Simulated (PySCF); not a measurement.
Substituent chemical shifts

Parent skeleton `[CH3:1][O:2][SiH2:3][O:4][CH3:5]`; one hydrogen on atom 3 is replaced by X. Hydrogens on one atom are averaged.

How the numbers were obtained: GFN2-xTB geometry, NMR shieldings at PBE0/pcSseg-1/GIAO, in PySCF 2.14.0 with density-fitted response routines (one conformer, fast rotation and ring inversion assumed for equivalent nuclei, no relativistic terms, in vacuum).

δ = σ(ref) − σ, references computed at the same level: ¹³C (186.93 ppm), ²⁹Si (349.16 ppm), ¹H (31.72 ppm) against TMS; ¹⁷O (336.08 ppm) against H2O.

Parent (X = H): C1/C5 51.6, O2/O4 17.6, Si3 -34.4, H(C1)/H(C5) 3.85, H(Si3) 4.73 ppm. Effects are Δδ = δ(X) − δ(H), positive for deshielding.

Question: Give Δδ (ppm) for X = CF3, C2F5, N=CH2, N(SiH3)2, CH2OCH3, 2-furyl, CH=NMe, CCl3, cBu.

Answer: 
| X | SMILES | C1/C5 | O2/O4 | Si3 | H(C1)/H(C5) | H(Si3) |
| --- | --- | --- | --- | --- | --- | --- |
| CF3 | CO[SiH](OC)C(F)(F)F | +1.6 | +2.1 | -19.7 | +0.16 | -0.04 |
| C2F5 | CO[SiH](OC)C(F)(F)C(F)(F)F | +3.0 | +2.6 | -22.8 | +0.26 | -0.25 |
| N=CH2 | C=N[SiH](OC)OC | -0.2 | -0.6 | -19.1 | -0.04 | +0.27 |
| N(SiH3)2 | CO[SiH](OC)N([SiH3])[SiH3] | -1.0 | +8.7 | -9.5 | -0.05 | -0.07 |
| CH2OCH3 | COC[SiH](OC)OC | +1.0 | +2.9 | -2.1 | +0.08 | +0.21 |
| 2-furyl | CO[SiH](OC)c1ccco1 | +0.5 | +4.2 | -12.9 | +0.21 | +0.49 |
| CH=NMe | C/N=C/[SiH](OC)OC | +0.6 | +5.6 | -18.9 | +0.14 | +0.03 |
| CCl3 | CO[SiH](OC)C(Cl)(Cl)Cl | +2.0 | +6.9 | -21.1 | +0.17 | -0.13 |
| cBu | CO[SiH](OC)C1CCC1 | +0.2 | -1.8 | +7.2 | -0.04 | +0.06 |

Question: Which position responds most, and to which substituents?

Answer: Si3: from -22.8 ppm with C2F5 to +7.2 ppm with cBu.

Experimental scales use liquid or dissolved standards, which lie at an offset from isolated H2O (liquid H2O: subtract about 36 ppm).

Time and hardware: 10 timed runs behind this (PBE0/pcSseg-1 NMR shielding; inputs of 13 to 23 atoms) took 10 to 87 s of wall time each (median 49 s), on one thread of Arm Neoverse V1 (where recorded). Some hosts were shared with other jobs.
